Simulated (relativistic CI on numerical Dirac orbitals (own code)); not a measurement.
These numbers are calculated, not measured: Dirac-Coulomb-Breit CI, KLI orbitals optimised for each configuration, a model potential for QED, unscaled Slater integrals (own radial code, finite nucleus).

The strongest absorption lines from the ground level of an ion, among the configurations computed and to levels below about 644 eV (vacuum wavelength in Å, gf): 24.155 (0.011), 25.527 (3), 30.586 (0.23).

**Question.** Which ion is it?
A. Fl74+
B. Rf62+
C. Rf66+
D. Rf64+

**Answer.** D. Rf64+ has 40 electrons and the ground level 4s²4p⁶4d⁴ ³P0; the strongest line goes to 4s²4p⁶4d³4f ³D°1. The pattern of lines fixes the number of electrons, and along that sequence the line energies rise steadily with the charge (about as its square where n changes within one kind of shell, about linearly where n is kept but much faster in heavy ions where fine structure, which grows about as Z⁴, sets the gap, and irregularly where shells cross), which fixes Z. Configurations outside the model, such as inner-shell arrays, can give stronger lines. At this charge energies of transitions that change n are usually good to better than 1 %, and those within a shell (Δn = 0) to a few per cent.

LS names give the leading component of a level, which can be under half, so a name can repeat, a term be missing and a line seem to break the LS rules.

The run behind this took 2.8 s of wall time on one thread of Arm Neoverse N1. The host was shared with other jobs.
